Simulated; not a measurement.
Saddle point of CH9NOSi, closed shell (SiNH₅O ([NH2][SiH2][OH]) + CH₄ → CH₇NSi ([CH3][SiH2][NH2]) + H₂O; bonds formed: Si1–C7, O2–H6; bonds broken: Si1–O2, H6–C7), PBE0-D4/def2-TZVP structure:

```xyz
13
angstrom
Si -0.1206 -0.7075 -0.0037
O -1.3444 0.6597 0.5046
H 1.1451 -1.3198 -0.5347
H -1.1952 -1.4118 -0.7454
N 0.2319 -1.0213 1.6494
H -0.5682 1.0169 -0.3761
C 0.4493 0.9416 -1.3048
H -1.0898 1.0882 1.3294
H 0.9861 -1.6472 1.8765
H -0.4396 -0.9427 2.3949
H 0.0291 1.9133 -1.6065
H 1.4764 1.1144 -0.9848
H 0.4398 0.3160 -2.1987
```

Energies are electronic, without zero-point energy. Barriers and step energies count from the start structure reached by relaxing down the imaginary mode; all methods use the PBE0-D4 structures, on which another method's saddle can fall below an end. Computed with an electronic-structure code (basis: def2-TZVPP, with def2-QZVPP for the basis limit); correlated methods freeze the cores. B3LYP uses VWN-RPA correlation. Extrapolation: Hartree–Fock as exp(−7.88 √X), correlation as X^−2.97.

```csv
method,barrier (kcal/mol),step energy (kcal/mol)
SPW92,48.62,16.63
PBE-D4,?,18.34
BLYP-D4,65.47,21.03
r2SCAN-D4,?,21.26
B97M-V,67.64,22.14
PBE0-D4,62.83,19.28
B3LYP-D4,68.68,21.74
r2SCAN0-D4,65.65,21.46
BHLYP-D4,74.39,23.22
CAM-B3LYP-D4,69.53,22.48
wB97X-V,67.85,21.43
wB97M-V,66.36,21.30
B2PLYP,69.97,22.74
PBE-QIDH,66.32,20.87
RPA on PBE,68.21,21.50
HF,?,27.50
MP2,66.66,21.63
CCSD,71.87,22.19
CCSD(T),68.45,21.39
```

Fill in the withheld barriers. (To be estimated.)

The calculation gives: r2SCAN-D4 62.67; PBE-D4 58.19; HF 90.31 kcal/mol. Each is the energy of the saddle less that of the start structure, by the same method.

For comparison, the barrier by CCSD(T) at an estimated basis limit (MP2 extrapolated from triple and quadruple zeta, plus CCSD(T) − MP2 in triple zeta) is 68.44 kcal/mol.

No T1 diagnostic of these runs exceeds 0.011.

Labels in which every atom is bracketed show which atoms are joined, not bond orders.

For scale, one of the runs: CCSD(T)/def2-TZVPP, 261 basis functions, launched by `dft run in.yaml --threads 4 --pin off --events-out ev --progress --plain --max-ram 9574MiB`. Time: 2.6 min of wall clock on 4 CPU threads of an Arm Neoverse V1; the host was shared. Peak host memory: 6.3 GiB.
